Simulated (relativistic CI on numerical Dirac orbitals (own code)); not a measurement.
## Calculated levels, Hs97+

Computed by Dirac-Coulomb-Breit CI, separate exchange-only KLI orbitals for each configuration, QED by a radiative potential, unscaled Slater integrals (own radial code, finite nucleus).

Configurations in the expansion (outside the closed core [Ne]): 3s, 3p, 3d, 4s, 4p, 4d, 4f, 5s, 5p, 5d, 5f, 5g, 6s, 6p, 6d, 7s, 7p. Levels of other configurations are missing.

The lowest level is 3s ²S1/2, with 100 % of that term; Hund's rules for 3s give ²S with J = 1/2, in agreement.

| No. | Configuration | Term | J | E (eV) | % | Lifetime (s) |
| --- | --- | --- | --- | --- | --- | --- |
| 1 | 3s | ²S | 1/2 | 0.0 | 100 |  |
| 2 | 3p | ²P° | 1/2 | 294.8 | 100 | 1.09e-11 |
| 3 | 3p | ²P° | 3/2 | 2803.1 | 100 | 1.07e-14 |
| 4 | 3d | ²D | 3/2 | 3101.0 | 100 | 1.43e-14 |
| 5 | 3d | ²D | 5/2 | 3577.0 | 100 | 4.98e-13 |
| 6 | 4s | ²S | 1/2 | 8594.8 | 100 | 1.95e-15 |
| 7 | 4p | ²P° | 1/2 | 8713.2 | 100 | 1.64e-15 |
| 8 | 4p | ²P° | 3/2 | 9735.7 | 100 | 6.04e-15 |
| 9 | 4d | ²D | 3/2 | 9848.2 | 100 | 1.96e-15 |
| 10 | 4d | ²D | 5/2 | 10054.0 | 100 | 1.57e-15 |
| 11 | 4f | ²F° | 5/2 | 10105.5 | 100 | 7.20e-16 |
| 12 | 4f | ²F° | 7/2 | 10196.3 | 100 | 7.71e-16 |
| 13 | 5s | ²S | 1/2 | 12347.5 | 100 | 2.59e-15 |
| 14 | 5p | ²P° | 1/2 | 12405.8 | 100 | 2.14e-15 |
| 15 | 5p | ²P° | 3/2 | 12916.1 | 100 | 6.95e-15 |
| 16 | 5d | ²D | 3/2 | 12970.9 | 100 | 2.53e-15 |
| 17 | 5d | ²D | 5/2 | 13076.9 | 100 | 2.14e-15 |
| 18 | 5f | ²F° | 5/2 | 13102.8 | 100 | 1.36e-15 |
| 19 | 5f | ²F° | 7/2 | 13149.7 | 100 | 1.47e-15 |
| 20 | 5g | ²G | 7/2 | 13153.0 | 100 | 2.41e-15 |
| 21 | 5g | ²G | 9/2 | 13180.4 | 100 | 2.48e-15 |
| 22 | 6s | ²S | 1/2 | 14306.3 | 100 | 3.78e-15 |
| 23 | 6p | ²P° | 1/2 | 14339.0 | 100 | 3.11e-15 |
| 24 | 6p | ²P° | 3/2 | 14628.7 | 100 | 9.12e-15 |
| 25 | 6d | ²D | 3/2 | 14659.5 | 100 | 3.61e-15 |
| 26 | 6d | ²D | 5/2 | 14720.9 | 100 | 3.17e-15 |
| 27 | 7s | ²S | 1/2 | 15453.7 | 100 | 5.51e-15 |
| 28 | 7p | ²P° | 1/2 | 15473.8 | 100 | 4.62e-15 |
| 29 | 7p | ²P° | 3/2 | 15653.6 | 100 | 1.25e-14 |

Energies count from the lowest computed level; ° marks odd parity; lifetimes are radiative, by E1, M1, E2, M2 decay to levels of this space only.

The mean weight of the leading LS term, summed over parents, in these 29 levels is 100 %, and that of the leading jj configuration (from the same eigenvectors) 100 %.

At this charge energies of transitions that change n are usually good to better than 1 %, and those within a shell (Δn = 0) to a few per cent.

The calculation behind this took 1.1 s of wall time on one thread (processor not recorded).
